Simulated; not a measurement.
Values are calculated unless marked as measured or tabulated.
All-electron atom: the actinium ion Ac27+ in [Kr] 4d10 4f14 5s2.

Level of theory: scalar-relativistic Kohn-Sham, PBE, spin-unpolarised, spherical densities, point nucleus (a radial shooting solver on a logarithmic mesh with Libxc functionals).

Energy parts (eV):
| part | energy |
|---|---|
| total | -691036.60 |
| kinetic | 804180.25 |
| electron-nucleus | -1696424.15 |
| Hartree | 212572.09 |
| exchange-correlation | -11364.78 |

Orbitals (lengths in bohr, moments of r in powers of bohr):
orbital  occ.  eigenvalue (eV)  <1/r>       <r^4>
1s          2        -107863.6  116.0   2.324e-07
2s          2        -20502.44  27.32  0.00003232
2p          6        -17325.75  23.16  0.00002858
3s          2        -5637.945  10.10    0.001140
3p          6        -4748.045  8.924    0.001330
3d         10        -3941.264  8.313    0.001020
4s          2        -1910.578  4.420     0.02286
4p          6        -1616.922  3.928     0.03077
4d         10        -1309.586  3.568     0.03762
4f         14        -979.9544  3.249     0.04045
5s          2        -883.7783  2.161      0.3076

The highest occupied level is 5s at -883.78 eV. For comparison, the ionisation energy in NIST's Atomic Spectra Database is 920 eV (theoretical). In exact Kohn-Sham theory the highest level is minus the ionisation energy, but local and semilocal functionals leave it too shallow, through self-interaction and a potential that decays too fast; potentials with the right tail come closer. Summed over all electrons, <r^2> = 6.309 bohr^2, which gives a Langevin (diamagnetic) susceptibility term of -5 x 10^-6 cm^3/mol.

Beside tabulated values, note that scalar-relativistic runs lack spin-orbit coupling.

Run time: the run behind this needed 0.14 s (wall time) on one thread (processor not recorded).
